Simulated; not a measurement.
Relaxation of C3H8OSi (13 atoms, charge 0, multiplicity 1), to a largest force component of 0.02 eV/Å in at most 50 steps.

Method: UKS PBE/STO-3G.

```xyz
13
Properties=species:S:1:pos:R:3:forces:R:3
Si -1.045 1.065 1.083 -1.54 2.19 0.90
C 0.140 0.810 -0.297 0.43 0.03 -0.22
C 0.880 -0.468 -0.195 2.14 0.39 5.76
C 0.537 -1.720 -0.878 -6.81 -1.57 0.83
O 1.501 -0.909 -1.435 0.81 3.54 -4.63
H -1.774 2.432 0.878 1.00 -1.82 0.27
H -0.380 1.118 2.393 -0.18 -0.11 -0.32
H -2.078 0.050 1.071 -0.06 -0.20 0.10
H -0.381 0.870 -1.214 -1.58 0.85 -2.27
H 0.863 1.644 -0.280 0.17 0.18 -0.01
H 2.378 -0.577 -1.754 2.71 -1.17 -0.47
H 0.776 -2.675 -0.433 0.84 -1.52 0.11
H -0.539 -1.714 -1.405 2.06 -0.79 -0.05
```

Problem. Where does it end, and by what steps?

Solution. The run converged. Limits of this set-up: minimal basis. After 14 steps the energy has fallen by 3.531 eV; H11 moved furthest, 0.84 Å.

```json
{"step": "0", "energy less start (eV)": "0.0000", "largest force component (eV/Å)": "6.805", "accepted": "yes"}
{"step": "1", "energy less start (eV)": "-1.7283", "largest force component (eV/Å)": "3.597", "accepted": "yes"}
{"step": "2", "energy less start (eV)": "-2.6506", "largest force component (eV/Å)": "2.512", "accepted": "yes"}
{"step": "3", "energy less start (eV)": "-3.0975", "largest force component (eV/Å)": "2.988", "accepted": "yes"}
{"step": "4", "energy less start (eV)": "-3.3273", "largest force component (eV/Å)": "1.596", "accepted": "yes"}
{"step": "5", "energy less start (eV)": "-3.4793", "largest force component (eV/Å)": "0.749", "accepted": "yes"}
{"step": "6", "energy less start (eV)": "-3.4284", "largest force component (eV/Å)": "1.039", "accepted": "no"}
{"step": "7", "energy less start (eV)": "-3.5182", "largest force component (eV/Å)": "0.267", "accepted": "yes"}
{"step": "8", "energy less start (eV)": "-3.5259", "largest force component (eV/Å)": "0.118", "accepted": "yes"}
{"step": "9", "energy less start (eV)": "-3.5133", "largest force component (eV/Å)": "0.319", "accepted": "no"}
{"step": "10", "energy less start (eV)": "-3.5290", "largest force component (eV/Å)": "0.035", "accepted": "yes"}
{"step": "11", "energy less start (eV)": "-3.5299", "largest force component (eV/Å)": "0.022", "accepted": "yes"}
{"step": "12", "energy less start (eV)": "-3.5302", "largest force component (eV/Å)": "0.028", "accepted": "yes"}
{"step": "13", "energy less start (eV)": "-3.5306", "largest force component (eV/Å)": "0.027", "accepted": "yes"}
{"step": "14", "energy less start (eV)": "-3.5308", "largest force component (eV/Å)": "0.018", "accepted": "yes"}
```

```xyz
13
Properties=species:S:1:pos:R:3
Si -1.062 1.047 1.123
C 0.132 0.906 -0.344
C 1.055 -0.330 -0.065
C 0.446 -1.518 -0.882
O 1.556 -0.793 -1.664
H -1.942 2.193 0.929
H -0.339 1.226 2.372
H -1.887 -0.148 1.224
H -0.456 0.878 -1.288
H 0.748 1.828 -0.366
H 2.398 -1.330 -1.379
H 0.709 -2.569 -0.623
H -0.481 -1.460 -1.502
```

Whether the end is a true minimum wasn't checked by a vibrational analysis.

The run took 50 s on 1 thread of Arm Neoverse V2 (shared host), peak memory 0.15 GiB.
